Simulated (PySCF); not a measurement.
C7H7, charge +1, singlet, geometry from GFN2-xTB (a state made from the parent by changing its charge); PySCF with PBE-D3ZERO/STO-3G.

Input for PySCF:
```python
from pyscf import gto, scf, dft

mol = gto.M(
    atom='''
C     2.293435    0.493911    0.321693
C     0.857489    0.188060    0.112994
C     0.496729   -1.187209   -0.057246
C    -0.803053   -1.299319   -0.217684
C    -1.893555   -0.555937   -0.275533
C    -1.481884    0.789163   -0.098973
C    -0.160158    1.132445    0.085670
H     2.619643    0.144548    1.301919
H     2.917536    0.006709   -0.425372
H     2.459312    1.567165    0.267873
H     1.247222   -1.957769   -0.038841
H    -2.920276   -0.834842   -0.423985
H    -2.267870    1.531078   -0.120321
H     0.090408    2.176423    0.213204
''',
    basis='sto-3g',
    charge=1,
    spin=0,
    verbose=4,
)

mf = dft.RKS(mol)
mf.xc = 'pbe'
mf.disp = 'd3zero'
mf.kernel()
```

What the program printed (banner, timings and long lists left out):

```
PySCF version 2.14.0

[INPUT] verbose = 4
[INPUT] num. atoms = 14
[INPUT] num. electrons = 48
[INPUT] charge = 1
[INPUT] spin (= nelec alpha-beta = 2S) = 0
[INPUT] symmetry False subgroup None
[INPUT] Mole.unit = angstrom
[INPUT] Symbol           X                Y                Z      unit          X                Y                Z       unit  Magmom
[...]
nuclear repulsion = 262.570263953163
number of shells = 28
number of NR pGTOs = 126
number of NR cGTOs = 42
basis = sto-3g
ecp = {}

******** <class 'pyscf.dft.rks.RKS'> ********
method = RKS
initial guess = minao
damping factor = 0
level_shift factor = 0
DIIS = <class 'pyscf.scf.diis.CDIIS'>
diis_start_cycle = 1
diis_space = 8
diis_damp = 0
SCF conv_tol = 1e-09
SCF conv_tol_grad = None
SCF max_cycles = 50
direct_scf = True
direct_scf_tol = 1e-13
XC library pyscf.dft.libxc version 7.1.2
    S. Lehtola, C. Steigemann, M. J. T. Oliveira, and M. A. L. Marques,  SoftwareX 7, 1–5 (2018)
XC functionals = pbe
    J. P. Perdew, K. Burke, and M. Ernzerhof,  Phys. Rev. Lett. 77, 3865 (1996)
    J. P. Perdew, K. Burke, and M. Ernzerhof,  Phys. Rev. Lett. 78, 1396 (1997)
    J. P. Perdew, K. Burke, and M. Ernzerhof,  Phys. Rev. Lett. 77, 3865 (1996)
    J. P. Perdew, K. Burke, and M. Ernzerhof,  Phys. Rev. Lett. 78, 1396 (1997)
radial grids:
    Treutler-Ahlrichs [JCP 102, 346 (1995); DOI:10.1063/1.469408] (M4) radial grids

becke partition: Becke, JCP 88, 2547 (1988); DOI:10.1063/1.454033
pruning grids: <function nwchem_prune>
grids dens level: 3
symmetrized grids: False
atomic radii adjust function: <function treutler_atomic_radii_adjust>
small_rho_cutoff = 0
Set gradient conv threshold to 3.16228e-05
Initial guess from minao.
tot grids = 167488
Calc dispersion correction with DFTD3.
Parameters: xc=pbe, version=d3zero, atm=False
init E= -268.312498022921
[...]
cycle= 1 E= -266.918771962904  delta_E= 1.39  |g|= 0.359  |ddm|= 5.28
[...]
cycle= 2 E= -265.829438167041  delta_E= 1.09  |g|= 1.37  |ddm|= 3.15
[...]
cycle= 3 E= -266.945616397699  delta_E= -1.12  |g|= 0.245  |ddm|= 3.07
[...]
cycle= 4 E= -266.963165328606  delta_E= -0.0175  |g|= 0.128  |ddm|= 0.466
[...]
cycle= 5 E= -266.966912312173  delta_E= -0.00375  |g|= 0.072  |ddm|= 0.232
[...]
cycle= 6 E= -266.968652435461  delta_E= -0.00174  |g|= 0.0185  |ddm|= 0.116
[...]
cycle= 7 E= -266.968767990908  delta_E= -0.000116  |g|= 0.00528  |ddm|= 0.0297
[...]
cycle= 8 E= -266.968777772474  delta_E= -9.78e-06  |g|= 0.00101  |ddm|= 0.00852
[...]
cycle= 9 E= -266.968778053721  delta_E= -2.81e-07  |g|= 0.000397  |ddm|= 0.00165
[...]
cycle= 10 E= -266.968778108937  delta_E= -5.52e-08  |g|= 4.18e-05  |ddm|= 0.000566
[...]
cycle= 11 E= -266.968778109496  delta_E= -5.59e-10  |g|= 1.84e-05  |ddm|= 8.13e-05
[...]
Extra cycle  E= -266.968778109197  delta_E= 2.99e-10  |g|= 3.6e-05  |ddm|= 6.65e-05
converged SCF energy = -266.968778109197
```
